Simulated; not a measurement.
Values are calculated unless marked as measured or tabulated.
Task: Coulomb parameter of the 4d shell of the palladium ion Pd2+ in the model configuration [Kr] 4d7 5s1, as a second difference U = [E(n + 0.5) + E(n - 0.5) - 2 E(n)] / (0.5)^2 with all orbitals relaxed. "Bare": the charge of the atom changes with n. "Screened": the 5s shell takes up the change at fixed total charge, which measures U(4d,4d) + U(5s,5s) - 2 U(4d,5s). Level of theory: Dirac Kohn-Sham, PBEsol, spin-unpolarised, spherical densities, finite nucleus; open shells are shared between the two j in proportion to 2j + 1; Fermi nuclear charge, rms radius 4.5318 fm (a radial shooting solver on a logarithmic mesh with Libxc functionals). Estimate both.

Result: U(bare) = 13.992 eV, U(screened by 5s) = 2.177 eV.

Time and hardware: 5 timed runs behind this took 0.12 s of wall time each, on one thread (processor not recorded).
